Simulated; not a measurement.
SiC3. Charge 0, multiplicity 3. Geometry PBE-D4/def2-TZVP; atoms count from 1.

```xyz
4

Si   -0.820   -0.399    1.329
C     0.299   -0.679   -0.208
C    -0.140    0.756   -0.049
C     0.662    0.322   -1.072
```

At PBE0-D4/def2-TZVP a singlet of charge 0 lies 0.71 eV below the triplet, each at its own geometry. The structure comes from a short search, and lower isomers may exist.

Estimate the Mulliken populations from the PBE0/def2-TZVP orbitals of the program.


```json
{"atom": "Si1", "charge (e)": "0.09", "spin (α − β)": "0.80"}
{"atom": "C2", "charge (e)": "-0.04", "spin (α − β)": "0.12"}
{"atom": "C3", "charge (e)": "-0.04", "spin (α − β)": "0.12"}
{"atom": "C4", "charge (e)": "-0.01", "spin (α − β)": "0.96"}
```
Mulliken values and Mayer orders depend strongly on the basis.

Where does the spin sit?

Summed by element: Si 0.80, C 1.20, of 2 unpaired in all. Largest on single atoms: C4 0.96, Si1 0.80, C2 0.12.

And the Mayer bond orders between bonded heavy atoms (over 0.3)?

Si1–C2 0.86 (1.92 Å); Si1–C3 0.86 (1.92 Å); C2–C3 0.95 (1.51 Å); C2–C4 1.43 (1.37 Å); C3–C4 1.43 (1.37 Å).
